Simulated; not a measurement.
Problem. The mean radii <r> (bohr) of the occupied orbitals of an atom or ion are listed with their occupations. Method: scalar-relativistic Kohn-Sham, PBEsol, spin-unpolarised, spherical densities, finite nucleus; Fermi nuclear charge, rms radius of each element as measured or else 0.836 A^(1/3) + 0.57 fm; computed with a radial shooting solver on a logarithmic mesh with Libxc functionals.

orbital  occ.      <r>
1s          2  0.01162
2s          2  0.04871
2p          6  0.04692
3s          2   0.1261
3p          6   0.1329
3d         10   0.1216
4s          2   0.2703
4p          6   0.2960
4d         10   0.3057
4f         14   0.2946
5s          2   0.5455
5p          6   0.6212
5d         10   0.7160
6s          1    1.196
6p          6    1.508
5f         14    1.016

Name the element and its charge.

Solution. Z = 102, nobelium, charge +3: No3+ in [Xe] 4f14 5d10 5f14 6s1 6p6. The 1s radius gives Z: for a bare nucleus <r> = (2 gamma + 1)/(2Z) with gamma = sqrt(1 - (Z/c)^2), 0.01145 bohr for Z = 102, and screening makes it slightly larger (0.01162 here). The occupations add up to 99, and the charge is Z minus that.

Time and hardware: the run behind this took 0.24 s on one thread (processor not recorded).
